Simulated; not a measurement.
Species: cerium atom, Ce, net charge 0, triplet state.

Total electronic energies in hartree. Correlated levels leave the core frozen unless marked. UHF or UKS for open shells. Spin-orbit coupling is left out. The frozen core is the preceding noble-gas configuration, with the filled d and f shells of earlier blocks. Past Kr the def2 sets carry scalar-relativistic core potentials. 

The UHF reference is spin-contaminated (<S^2> 0.54 over the pure value in the largest basis). The T1 diagnostic of CCSD in the largest basis is 0.091, which is high, so the coupled-cluster rows are less sure than usual.

| level | program | energy (Eh) |
|---|---|---|
| HF/def2-SVP | unnamed code | -473.51947 |
| SVWN5/def2-TZVP | unnamed code | -474.36108 |
| r2SCAN/def2-TZVP | unnamed code | -475.04683 |
| PBE0/def2-SVP | unnamed code | -474.89222 |
| PBE0/def2-TZVP | unnamed code | -474.89989 |
| BHLYP/def2-TZVP | unnamed code | -474.80890 |
| r2SCAN0/def2-TZVP | unnamed code | -474.98426 |
| HSE06/def2-TZVP | unnamed code | -474.90087 |
| CAM-B3LYP/def2-TZVP | unnamed code | -474.92382 |
| wB97M-V/def2-TZVP | unnamed code | -474.90499 |
| wB97X-V/def2-TZVP | unnamed code | -474.88130 |
| B2GP-PLYP/def2-TZVP | unnamed code | -474.36068 |
| B2PLYP/def2-TZVP | unnamed code | -474.48435 |
| PBE-QIDH/def2-TZVP | unnamed code | -474.44326 |
| RPA@PBE/def2-TZVPP | unnamed code | -473.61892 |
| RPA@PBE/def2-QZVPP | unnamed code | -473.63020 |
| MP2/def2-SVP | unnamed code | -473.54102 |
| MP2/def2-QZVPP | unnamed code | -473.56125 |
| CCSD/def2-SVP | unnamed code | -473.55462 |
| CCSD/def2-TZVPP | unnamed code | -473.56919 |
| CCSDT(Q)/def2-SVP | unnamed code | -473.55790 |
| CCSDT/def2-SVP | unnamed code | -473.55776 |

Totals of different functionals don't rank their quality; only differences between species are comparable.

The program is a first-principles code.
